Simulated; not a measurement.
All-electron atom: Rn35+ in [Kr] 4d10 4f5 (the NIST ground configuration). All-electron calculation, Dirac Kohn-Sham, PBE, spin-unpolarised, spherical densities, finite nucleus; open shells fill j = l - 1/2 first; Fermi nuclear charge, rms radius 5.6915 fm. Program: a radial shooting solver on a logarithmic mesh with Libxc functionals.

X-ray form factor f0, the Fourier transform of the density (f0(0) = 51):

sin(theta)/lambda (1/angstrom)  f0 (electrons)
0.05                                    50.928
0.1                                     50.714
0.15                                    50.360
0.2                                     49.870
0.25                                    49.251
0.3                                     48.511
0.4                                     46.702
0.5                                     44.530
0.6                                     42.090
0.8                                     36.804
1                                       31.573
1.25                                    25.888
1.5                                     21.551
2                                       16.397

Run time: the calculation behind this took 0.11 s of wall time on one thread (processor not recorded).
